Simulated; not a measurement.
`F[C@H]1COC[C@@H]1F` → `F[C@@H]1CO[C@@H](F)C1`  (isomerisation)

Gas-phase electronic energies from the program, PBE0-D4/def2-TZVP geometries. CBS: MP2 limit from def2 TZ/QZ plus the TZ coupled-cluster correction, frozen cores. Functionals use def2-TZVPP.

```tsv
level	ΔE (kJ/mol)
r2SCANh-D4	-46.6
r2SCAN0-D4	-46.5
r2SCAN	-46.8
LC-ωPBE	-46.8
HF/def2-SVP	-40.1
SCS-MP2/def2-TZVPP	-44.1
SCS-MP2/def2-QZVPP	-44.5
HF/CBS(def2)	-42.3
```

(1) What does CCSD(T)/CBS give? (Estimate.)

Largest T1 diagnostic among the species: 0.012.

Results:

(1) The program gave: -45.2 kJ/mol. The listed levels differ from it by -1.4, -1.3, -1.6, -1.6, 5.1, 1.1, 0.7, 2.9 kJ/mol.

At CCSD(T), def2-SVP lies +3.7 kJ/mol from the extrapolated value and def2-TZVPP +0.6 kJ/mol. Leaving LDA and LC-ωPBE aside and taking each functional with its dispersion term where it has one, the values, not all of them listed here, spread over 3.4 kJ/mol, from r2SCAN-D4 to BHLYP-D4.

CCSD(T)/CBS has its own doubt, a few kJ/mol and more with outer-core shells, so smaller differences from it don't rank the levels.

Wall-clock times of runs on species here (13 atoms): LC-wPBE/def2-TZVPP single point (2 runs), 3.5 to 4.1 s each; CCSD(T)/def2-TZVPP single point (2 runs), 12 min each. They ran on 4 threads of Intel Xeon Platinum 8259CL. The hosts were shared, and the program was a development build.
